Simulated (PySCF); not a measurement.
C3H2BrF, SMILES C(=C(F)Br)=C. Heavy atoms are numbered as in [CH2:1]=[C:2]=[C:3]([F:4])[Br:5]. Hydrogens are named by the atom that carries them.

Geometry: PBE0-D3(BJ)/def2-SVP.

The numbers are results of PBE/def2-TZVP run with PySCF, not measurements.

Atomic charges (e), one atom of each kind:

```json
[
 {"atom": "C1 (CH2)", "Löwdin": "-0.16", "IAO": "-0.30", "meta-Löwdin": "-0.24"},
 {"atom": "C2", "Löwdin": "-0.12", "IAO": "-0.05", "meta-Löwdin": "-0.05"},
 {"atom": "C3", "Löwdin": "-0.61", "IAO": "0.15", "meta-Löwdin": "0.18"},
 {"atom": "F4", "Löwdin": "0.24", "IAO": "-0.22", "meta-Löwdin": "(withheld)"},
 {"atom": "Br5", "Löwdin": "0.38", "IAO": "0.06", "meta-Löwdin": "(withheld)"},
 {"atom": "H on C1", "Löwdin": "0.14", "IAO": "0.18", "meta-Löwdin": "(withheld)"}
]
```

**Question.** What belongs in the gaps? (The exact figures need the calculation; the answer reports its results.)

**Answer.** 
- F4, meta-Löwdin: -0.21
- Br5, meta-Löwdin: 0.02
- H on C1, meta-Löwdin: 0.15

Computed Mayer and Wiberg (Löwdin basis) orders of the bonds:
| bond | Mayer | Wiberg |
|---|---|---|
| C1–C2 | 1.95 | 2.17 |
| C2–C3 | 1.73 | 2.01 |
| C3–F4 | 1.14 | 1.80 |
| C3–Br5 | 1.23 | 1.64 |
